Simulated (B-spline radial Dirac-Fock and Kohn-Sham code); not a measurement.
## What relativity does to the binding energies of Rn²⁴⁺

System: the Rn²⁴⁺ ion, configuration [Kr] 4d10 4f14 5s2.

Both columns are ΔSCF binding energies of the configuration average from an atomic code on a B-spline grid: non-relativistic Hartree-Fock with a point nucleus, and Dirac-Fock with a finite nucleus and the Coulomb interaction alone, averaged over the two j levels with weights 2j+1.

| shell | Hartree-Fock (eV) | Dirac-Fock (eV) | shift (eV) | shift (%) |
| --- | --- | --- | --- | --- |
| 1s | 88446.6 | 99626.6 | +11180.03 | +12.64 |
| 2s | 15720.1 | 18773.6 | +3053.43 | +19.42 |
| 2p | 15167.4 | 16215.6 | +1048.13 | +6.91 |
| 3s | 4339.4 | 5122.5 | +783.12 | +18.05 |
| 3p | 4073.6 | 4377.3 | +303.73 | +7.46 |
| 3d | 3584.6 | 3567.7 | -16.91 | -0.47 |
| 4s | 1491.6 | 1705.2 | +213.58 | +14.32 |
| 4p | 1369.9 | 1452.1 | +82.23 | +6.00 |
| 4d | 1148.2 | 1146.7 | -1.49 | -0.13 |
| 4f | 844.0 | 825.0 | -19.05 | -2.26 |
| 5s | 679.1 | 742.5 | +63.38 | +9.33 |

Relativity binds 1s, 2s, 2p, 3s, 3p, 4s, 4p, 5s more strongly, among those listed most of all 2s in relative terms, and 3d, 4d, 4f more weakly, because the contracted s and p shells screen the nucleus better.

Values without a named source are computed, but for edge energies of neutral atoms, which are taken from tables.
